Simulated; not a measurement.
All-electron atom: F3+ in [He] 2s2 2p1 3d1 (not the ground configuration). Method: non-relativistic Kohn-Sham, PBE, spin-polarised, spherical densities, point nucleus; open shells are filled with parallel spins first; computed with a radial shooting solver on a logarithmic mesh with Libxc functionals.

Unscreened Slater integrals over Kohn-Sham orbitals (cm^-1). They are taken over the spin-up orbitals.

\begin{tabular}{lr}
integral & value \\ \hline
F0(3d,3d) & 84583 \\
F2(3d,3d) & 42987 \\
F4(3d,3d) & 27641 \\
F0(3d,2p) & 109760 \\
F2(3d,2p) & 26584 \\
G1(3d,2p) & 21706 \\
G3(3d,2p) & 12386 \\
F0(3d,2s) & 109420 \\
G2(3d,2s) & 18146 \\
F0(3d,1s) & 112060 \\
G2(3d,1s) & 175.73 \\
F0(2p,2p) & 257770 \\
F2(2p,2p) & 121230 \\
F0(2p,2s) & 244390 \\
G1(2p,2s) & 146040 \\
F0(2p,1s) & 356290 \\
G1(2p,1s) & 50793 \\
F0(2s,2s) & 235510 \\
F0(2s,1s) & 330710 \\
G0(2s,1s) & 28490 \\
F0(1s,1s) & 1173600 \\
\end{tabular}

Derived for the open shells (J is the average intra-shell exchange parameter used in DFT+U). 2p: J = F2/5 = 24250 cm^-1. 3d: Racah B = F2/49 - 5 F4/441 = 563.9 cm^-1, C = 35 F4/441 = 2194 cm^-1, C/B = 3.89, F4/F2 = 0.643, J = (F2 + F4)/14 = 5045 cm^-1.

The run behind this took 0.07 s of wall time on one thread (processor not recorded).
